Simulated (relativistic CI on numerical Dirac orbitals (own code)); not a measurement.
# Cn⁶⁰⁺: computed level list

Method of calculation: Dirac-Coulomb-Breit CI, orbitals from a KLI potential per configuration, a model potential for QED, unscaled Slater integrals (own radial code, finite nucleus).

Configurations in the expansion (outside the closed core [Ar] 3d10): 4s²4p⁶4d¹⁰4f⁶, 4s²4p⁶4d⁹4f⁷, 4s²4p⁶4d¹⁰4f⁵5s, 4s²4p⁵4d¹⁰4f⁷, 4s²4p⁶4d¹⁰4f⁴5s², 4s²4p⁶4d¹⁰4f⁵5p, 4s²4p⁶4d¹⁰4f⁴5s5p, 4p⁶4d¹⁰4f⁸, 4s²4p⁵4d¹⁰4f⁵5s². Levels of other configurations are missing.

```
No.  Configuration  Term   J  E (cm⁻¹)   %  Next component (%)  Landé g
 41  4s²4p⁶4d¹⁰4f⁶    ³G   5    869456  26               17 ¹H    1.084
 42  4s²4p⁶4d¹⁰4f⁶    ³K   6    885340  28               22 ³I    0.994
 43  4s²4p⁶4d¹⁰4f⁶    ³P   1    900595  37               27 ³D    1.086
 44  4s²4p⁶4d¹⁰4f⁶    ³F   2    911570  32               19 ³D    0.981
 45  4s²4p⁶4d¹⁰4f⁶    ³F   3    944364  25               22 ³D    1.057
 46  4s²4p⁶4d¹⁰4f⁶    ³H   4    966199  40               17 ¹G    0.935
 47  4s²4p⁶4d¹⁰4f⁶    ⁷F   3    985752  26               20 ³F    1.223
 48  4s²4p⁶4d¹⁰4f⁶    ⁷F   1    988658  39               23 ³P    1.101
 49  4s²4p⁶4d¹⁰4f⁶    ⁷F   6    989140  27               19 ⁵L    1.126
 50  4s²4p⁶4d¹⁰4f⁶    ³H   6    998190  32               28 ⁵G    1.133
 51  4s²4p⁶4d¹⁰4f⁶    ⁷F   4   1006740  35               16 ³H    1.170
 52  4s²4p⁶4d¹⁰4f⁶    ³F   2   1012632  32               21 ¹D    0.984
 53  4s²4p⁶4d¹⁰4f⁶    ⁷F   5   1014057  36               15 ³I    1.144
 54  4s²4p⁶4d¹⁰4f⁶    ³F   4   1022443  33               20 ³G    1.128
 55  4s²4p⁶4d¹⁰4f⁶    ⁵L   7   1024065  35               28 ⁵H    1.076
 56  4s²4p⁶4d¹⁰4f⁶    ³O  10   1024117  40               37 ⁵L    1.043
 57  4s²4p⁶4d¹⁰4f⁶    ⁷F   2   1029211  23               22 ⁵G    1.047
 58  4s²4p⁶4d¹⁰4f⁶    ⁵L   8   1033111  48               22 ³K    1.040
 59  4s²4p⁶4d¹⁰4f⁶    ⁵L   9   1037446  45               27 ³M    1.051
 60  4s²4p⁶4d¹⁰4f⁶    ³O  11   1048626  61               39 ³N    1.029
 61  4s²4p⁶4d¹⁰4f⁶    ⁵D   3   1048976  31               30 ⁵H    1.015
 62  4s²4p⁶4d¹⁰4f⁶    ¹Q  12   1054052  51               49 ³O    1.030
 63  4s²4p⁶4d¹⁰4f⁶    ⁵H   6   1058204  29               25 ⁵I    1.046
 64  4s²4p⁶4d¹⁰4f⁶    ³I   5   1058911  25               18 ⁵F    1.044
 65  4s²4p⁶4d¹⁰4f⁶    ⁵I   4   1059714  30               22 ³F    0.999
 66  4s²4p⁶4d¹⁰4f⁶    ⁵H   5   1063412  28               23 ³H    1.093
 67  4s²4p⁶4d¹⁰4f⁶    ³P   0   1065447  33               27 ⁵D         
 68  4s²4p⁶4d¹⁰4f⁶    ³M   8   1067513  34               30 ³K    1.052
 69  4s²4p⁶4d¹⁰4f⁶    ³K   7   1072531  43               24 ⁵I    1.055
 70  4s²4p⁶4d¹⁰4f⁶    ³N   9   1073231  32               29 ⁵K    1.047
 71  4s²4p⁶4d¹⁰4f⁶    ⁵P   1   1077195  36               28 ⁵F    1.393
 72  4s²4p⁶4d¹⁰4f⁶    ⁵G   6   1077641  29               15 ⁵H    1.109
 73  4s²4p⁶4d¹⁰4f⁶    ⁵G   3   1080366  32               23 ³D    1.067
 74  4s²4p⁶4d¹⁰4f⁶    ⁵G   4   1081575  28               22 ¹G    1.040
 75  4s²4p⁶4d¹⁰4f⁶    ³M   8   1088444  42               22 ⁵K    1.023
 76  4s²4p⁶4d¹⁰4f⁶    ³H   5   1089852  24               18 ⁵I    1.012
 77  4s²4p⁶4d¹⁰4f⁶    ³N  10   1090623  45               29 ¹N    1.019
 78  4s²4p⁶4d¹⁰4f⁶    ³P   2   1091670  30               25 ³D    1.169
 79  4s²4p⁶4d¹⁰4f⁶    ³H   6   1094359  24               21 ⁵I    1.052
 80  4s²4p⁶4d¹⁰4f⁶    ³K   7   1100371  28               26 ³I    1.047
 81  4s²4p⁶4d¹⁰4f⁶    ⁵G   3   1102865  22               22 ³F    1.015
 82  4s²4p⁶4d¹⁰4f⁶    ³D   2   1102890  23               21 ⁵D    1.169
 83  4s²4p⁶4d¹⁰4f⁶    ¹M   9   1106940  58               33 ³M    1.007
 84  4s²4p⁶4d¹⁰4f⁶    ³H   4   1108936  28               26 ⁵G    0.991
 85  4s²4p⁶4d¹⁰4f⁶    ³K   7   1111325  27               17 ³I    1.041
 86  4s²4p⁶4d¹⁰4f⁶    ³G   3   1116970  37               13 ¹F    0.929
 87  4s²4p⁶4d¹⁰4f⁶    ³D   1   1118923  36               31 ³P    0.951
 88  4s²4p⁶4d¹⁰4f⁶    ³I   5   1121268  37               17 ³H    0.972
 89  4s²4p⁶4d¹⁰4f⁶    ³K   6   1121694  53               19 ³H    0.965
 90  4s²4p⁶4d¹⁰4f⁶    ³L   8   1123612  42               33 ³K    1.041
 91  4s²4p⁶4d¹⁰4f⁶    ³I   6   1127046  40               26 ³H    1.056
 92  4s²4p⁶4d¹⁰4f⁶    ³L   9   1127495  50               24 ³M    1.054
 93  4s²4p⁶4d¹⁰4f⁶    ⁵H   7   1131075  27               20 ³K    1.085
 94  4s²4p⁶4d¹⁰4f⁶    ³H   4   1132987  24               20 ³F    1.012
 95  4s²4p⁶4d¹⁰4f⁶    ³F   2   1135072  23               16 ⁵D    1.122
 96  4s²4p⁶4d¹⁰4f⁶    ⁵H   3   1142616  19               18 ³G    0.983
 97  4s²4p⁶4d¹⁰4f⁶    ³F   4   1151371  44               25 ³H    1.062
 98  4s²4p⁶4d¹⁰4f⁶    ³I   5   1153074  37               19 ⁵H    0.969
 99  4s²4p⁶4d¹⁰4f⁶    ³P   0   1158382  60               26 ¹S         
100  4s²4p⁶4d¹⁰4f⁶    ³H   6   1160042  44               29 ¹I    1.066
101  4s²4p⁶4d¹⁰4f⁶    ³H   5   1161544  37               36 ³G    1.064
102  4s²4p⁶4d¹⁰4f⁶    ⁵D   4   1162668  28               23 ³H    1.128
103  4s²4p⁶4d¹⁰4f⁶    ³L   7   1163587  32               29 ⁵I    1.042
104  4s²4p⁶4d¹⁰4f⁶    ¹D   2   1165061  28               27 ³F    1.017
105  4s²4p⁶4d¹⁰4f⁶    ¹F   3   1171208  32               20 ³G    1.050
106  4s²4p⁶4d¹⁰4f⁶    ⁵F   1   1184816  35               18 ³D    0.945
107  4s²4p⁶4d¹⁰4f⁶    ³K   6   1185325  39               20 ³I    0.976
108  4s²4p⁶4d¹⁰4f⁶    ⁵I   8   1186510  36               32 ³M    1.061
109  4s²4p⁶4d¹⁰4f⁶    ³G   3   1189592  24               20 ³F    1.109
110  4s²4p⁶4d¹⁰4f⁶    ³F   4   1193614  28               22 ³H    1.089
```

Energies count from the lowest computed level.

The mean weight of the leading LS term, summed over parents, in these 70 levels is 34 %, and that of the leading jj configuration (from the same eigenvectors) 93 %, so jj coupling describes them better and the LS labels are nominal.

At this charge energies of transitions that change n are usually good to better than 1 %, and those within a shell (Δn = 0) to a few per cent.

LS names give the leading component of a level, which can be under half, so a name can repeat, a term be missing and a line seem to break the LS rules.

Time and hardware: the run behind this needed 17 s on one thread (processor not recorded).
